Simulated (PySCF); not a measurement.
How the electrostatic solvation energy scales with the dielectric constant

System: H$_{3}$AsBFO (SMILES OB(F)[AsH2]), singlet, geometry from GFN2-xTB. Level: PySCF with PBE0/6-31G. Sums are taken with unrounded values, so a last digit can differ.

IEF-PCM at a fixed geometry gives E(solvent) - E(gas) = -8.22 kcal/mol in water (ε = 78.3553). Other solvents: dichloromethane (ε = 8.93), tetrahydrofuran (ε = 7.4257).

Question: Estimate the other solvents by scaling with f(ε) = (ε - 1)/(2ε + 1) (Onsager, for a dipole).

Answer: f = 0.4905 for water; each estimate is -8.22 × f(ε)/0.4905.
| solvent | f(ε) | estimate (kcal/mol) | IEF-PCM run (kcal/mol) |
|---|---|---|---|
| dichloromethane | 0.4205 | -7.04 | -6.87 |
| tetrahydrofuran | 0.4054 | -6.79 | -6.58 |
The scaling leaves out higher multipoles, the cavity's shape and the solute's polarisation. Cavity and dispersion terms are in neither column.
